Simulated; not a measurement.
The numbers below are computed, except where a source is named.
Species: V3+. Configuration: [Ne] 3s1 3p6 3d2 4s1 (not the ground configuration). Code: a radial shooting solver on a logarithmic mesh with Libxc functionals. Model: non-relativistic Kohn-Sham, PBE, spin-polarised, spherical densities, point nucleus; open shells are filled with parallel spins first.

Local quantities along the radius. ELF = 1/(1 + alpha^2) is the electron localisation function; alpha = (tau - tau_W)/tau_unif compares the Pauli kinetic energy density with that of the uniform gas (summed over spins).

```
   r/bohr * ELF (the largest magnitude, 1, reaches the edge; | marks zero)
 0.003683 |                                                      *
 0.004185 |                                                      *
 0.004757 |                                                      *
 0.005407 |                                                      *
 0.006194 |                                                      *
  0.00704 |                                                      *
 0.008001 |                                                      *
 0.009094 |                                                      *
  0.01034 |                                                      *
  0.01175 |                                                      *
  0.01346 |                                                      *
   0.0153 |                                                      *
  0.01739 |                                                      *
  0.01976 |                                                      *
  0.02246 |                                                      *
  0.02573 |                                                      *
  0.02924 |                                                      *
  0.03324 |                                                      *
  0.03777 |                                                     *
  0.04293 |                                                    *
  0.04919 |                                                   *
   0.0559 |                                                *
  0.06354 |                                          *
  0.07221 |                                 *
  0.08207 |                       *
  0.09403 |                *
   0.1069 |              *
   0.1215 |                *
    0.138 |                     *
   0.1569 |                             *
   0.1783 |                                    *
   0.2043 |                                          *
   0.2322 |                                            *
   0.2639 |                                             *
   0.2999 |                                           *
   0.3409 |                                    *
   0.3906 |                      *
   0.4439 |           *
   0.5045 |       *
   0.5734 |           *
   0.6517 |                       *
   0.7467 |                                   *
   0.8486 |                                         *
   0.9645 |                                          *
    1.096 |                                       *
    1.246 |                                 *
    1.427 |                      *
    1.622 |             *
    1.844 |          *
    2.096 |            *
    2.382 |                     *
    2.707 |                                  *
    3.101 |                                           *
    3.525 |                                                *
    4.006 |                                                 *
    4.553 |                                                 *
    5.175 |                                                *
    5.929 |                                          *
    6.739 |                              *
```

On this mesh the ELF has minima near r = 0.11, 0.50, 1.8 bohr, which separate the shells, and maxima near 0.26 (0.83), 0.96 (0.77), 4.6 (0.92).

Time and hardware: the run behind this needed 0.17 s of wall time on one thread (processor not recorded).
